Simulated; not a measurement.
Ideal-gas functions of CH₃AlO₂, SMILES `O=[CH][AlH][OH]` at 800 K and 1 bar, from a frequency run at PBE0-D4/def2-TZVP.

Molar mass 74.01 g/mol, point group Cs (symmetry number 1), electronic degeneracy 1, moments of inertia 20.359, 174.888, 195.246 u Å². Harmonic wavenumbers (cm⁻¹, unscaled): 48, 128, 277, 363, 461, 551, 644, 673, 800, 870, 1383, 1735, 1950, 2800, 3960.

Use S(trans) = R[1.5 ln M + 2.5 ln T − 1.1517]; rotational temperatures θ = 24.2544 K / I; S(rot) = R[ln(√π/σ · √(T³/θAθBθC)) + 1.5]; for each mode x = 1.438777 ν̃/T, S = R[x/(eˣ − 1) − ln(1 − e⁻ˣ)] and H = RT x/(eˣ − 1); 1 cm⁻¹ = 0.0119627 kJ/mol; R = 8.31446 J/(mol·K).

Question: By hand: the entropy, in J/(mol·K).

Answer: Translation 183.1. Rotation: θ = 1.1913, 0.1387, 0.1242 K, giving 116.8. Vibration, mode by mode: 28.68, 20.54, 14.19, 12.01, 10.11, 8.72, 7.54, 7.22, 5.97, 5.39, 2.60, 1.57, 1.15, 0.33, 0.05, in all 126.1. Electronic 0.0. Sum 426.0 J/(mol·K).

Question: By hand: H − E and G − E in kJ/mol, counted from the electronic energy.

Answer: Zero-point energy ½ × 16643 × 0.0119627 = 99.5; thermal vibration 46.4; translation, rotation and pV give 4 RT = 26.6. H − E = 172.5 kJ/mol, and G − E = 172.5 − 800 × 426.0/1000 = -168.3 kJ/mol.

Vibration gives 30 % of the entropy, 49.2 J/(mol·K) of it from the modes under 150 cm⁻¹: soft modes count most, and the harmonic formula is weakest for them. The sum counts one conformer and one mirror image; others add a mixing term.

Wall-clock times of runs on this molecule (7 atoms): PBE0-D4/def2-TZVP relaxation, 21 s; PBE0-D4/def2-TZVP vibrational analysis, 73 s. They ran on 2 threads of Arm Neoverse V1. The hosts were shared with other jobs. The program was a development build.
